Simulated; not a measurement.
Ionisation ladder of silver, from Ag XXIII to Ag XLIV. Each ion is in the ground configuration listed by NIST, and IE = E(next ion) - E(this ion). Calculated with a radial shooting solver on a logarithmic mesh with Libxc functionals: scalar-relativistic Kohn-Sham, PBEsol, spin-polarised, spherical densities, finite nucleus; open shells are filled with parallel spins first (spin-orbit coupling, left out, can overturn this in heavy ions); Fermi nuclear charge, rms radius 4.5454 fm.

species,configuration,E (hartree),"IE, Delta-SCF (eV)",-e(HOMO) (eV),HOMO,<r> HOMO (bohr),"IE, NIST (eV)",kind,error (eV)
Ag XXIII,[Ar] 3d7,-5061.21714,1081.7,1048.8,3d down,0.321,1082,theory,-0.3
Ag XXIV,[Ar] 3d6,-5021.46366,1148.9,1115.4,3d down,0.316,1149,theory,-0.1
Ag XXV,[Ar] 3d5,-4979.24382,1237.3,1202.1,3d up,0.310,1231,theory,+6.3
Ag XXVI,[Ar] 3d4,-4933.77480,1309.1,1273.3,3d up,0.306,1308,theory,+1.1
Ag XXVII,[Ar] 3d3,-4885.66738,1382.1,1345.7,3d up,0.302,1382,theory,+0.1
Ag XXVIII,[Ar] 3d2,-4834.87643,1456.2,1419.3,3d up,0.298,1460,theory,-3.8
Ag XXIX,[Ar] 3d1,-4781.36062,1531.4,1494.0,3d up,0.294,1535,theory,-3.6
Ag XXX,[Ar],-4725.08409,1762.0,1728.7,3p,0.326,1747,semi-emp.,+15.0
Ag XXXI,[Ne] 3s2 3p5,-4660.33318,1829.4,1796.3,3p down,0.323,1811,semi-emp.,+18.9
Ag XXXII,[Ne] 3s2 3p4,-4593.10429,1896.0,1863.5,3p down,0.321,1888,semi-emp.,+8.0
Ag XXXIII,[Ne] 3s2 3p3,-4523.42822,1984.6,1950.0,3p up,0.318,1979,semi-emp.,+5.6
Ag XXXIV,[Ne] 3s2 3p2,-4450.49449,2054.7,2020.3,3p up,0.315,2077,semi-emp.,-22.3
Ag XXXV,[Ne] 3s2 3p1,-4374.98450,2123.9,2090.0,3p up,0.313,2131,semi-emp.,-7.1
Ag XXXVI,[Ne] 3s2,-4296.93282,2301.3,2271.1,3s,0.321,2302,semi-emp.,-0.7
Ag XXXVII,[Ne] 3s1,-4212.36231,2376.5,2346.1,3s up,0.319,2372.0,semi-emp.,+4.6
Ag XXXVIII,[Ne],-4125.02596,5612.6,5517.7,2p,0.115,5558,semi-emp.,+54.6
Ag XXXIX,[He] 2s2 2p5,-3918.76493,5805.2,5710.6,2p down,0.114,5753,semi-emp.,+52.2
Ag XL,[He] 2s2 2p4,-3705.42851,5994.7,5902.2,2p down,0.113,5966,semi-emp.,+28.7
Ag XLI,[He] 2s2 2p3,-3485.12576,6255.2,6155.4,2p up,0.112,6170,semi-emp.,+85.2
Ag XLII,[He] 2s2 2p2,-3255.25220,6456.7,6357.4,2p up,0.111,6551,semi-emp.,-94.3
Ag XLIII,[He] 2s2 2p1,-3017.97262,6654.9,6557.9,2p up,0.110,6785,semi-emp.,-130.1
Ag XLIV,[He] 2s2,-2773.40829,7084.3,7010.9,2s,0.127,7082,semi-emp.,+2.3

Reference values: NIST Atomic Spectra Database (exp. = measured, semi-emp. = semi-empirical, theory = theoretical value adopted there). Errors are taken from the NIST values before rounding. The ionisation energy per charge of the ion left behind rises most, in proportion, at Ag XXXVIII ([Ne]), from 64.231 to 147.70 eV. Against the entries that are not theoretical the mean signed error is +0.1 % and the largest -1.9 %. Open shells are spherical and high-spin; term and fine-structure splittings are not resolved.

Cost: 23 timed runs behind this needed 0.04 to 0.13 s of wall time each (median 0.09 s), on one thread (processor not recorded).
